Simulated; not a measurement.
Numerical settings for neutral bohrium, [Rn] 5f14 6d5 7s2. All-electron calculation, Dirac Kohn-Sham, PBE, spin-unpolarised, spherical densities, finite nucleus; open shells fill j = l - 1/2 first; Fermi nuclear charge, rms radius 5.97 fm (estimated from 0.836 A^(1/3) + 0.57 fm). Program: a radial shooting solver on a logarithmic mesh with Libxc functionals. The defaults (mesh step 0.008 in ln r, mesh end at 40 bohr or more with all orbitals vanishing there, Anderson mixing 0.5 over 9 steps, residual threshold near 1e-9 with the energy settled to 1e-9 hartree or 1e-11 of itself, here a cap of 68 iterations) give E = -41792.776 hartree and 6d5/2 at -3.435 eV in 15 iterations. Run on one thread of a shared host, so times are rough (Arm Neoverse N1): 0.3 s of CPU time, 0.3 s wall, 15 iterations on 2440 mesh points. Changes against that run (0 stands for a change within the tolerance of the run):

| setting | iterations | converged | E (mhartree) | e(6d5/2) (meV) | CPU (s) |
|---|---|---|---|---|---|
| mesh step in ln r 0.02 | 15 | yes | +0.00436 | 0 | 0.14 |
| mesh step in ln r 0.012 | 15 | yes | 0 | 0 | 0.21 |
| mesh step in ln r 0.003 | 15 | yes | 0 | 0 | 0.74 |
| mesh end (bohr) 1 | 14 | level above zero | +5.09e+05 | +1e+06 | 0.19 |
| mesh end (bohr) 3 | 14 | level above zero | +2.98e+03 | +2.15e+04 | 0.2 |
| residual threshold 1e-05 | 11 | yes | 0 | -0.36 | 0.24 |
| residual threshold 0.1 | 10 | yes | 0 | -2.63 | 0.23 |
| mixing 1.5 | 15 | yes | 0 | 0 | 0.3 |
| linear mixing, mixing 0.8 | 68 | no | +1.16e+05 | -1.54e+04 | 2.6 |
| linear mixing, mixing 0.5 | 31 | yes | 0 | 0 | 0.46 |
| mixing history 20 | 21 | yes | 0 | 0 | 0.36 |
| iteration cap 3 | 3 | no | +88.7 | -255 | 0.09 |

Settled on a wrong energy, with an occupied level pushed above zero by the early mesh end: mesh end (bohr) 1 (+509 hartree); mesh end (bohr) 3 (+2.98 hartree). Apart from these: no run marked as converged misses the energy by more than 1 mhartree. A mesh that ends early acts as a hard wall.
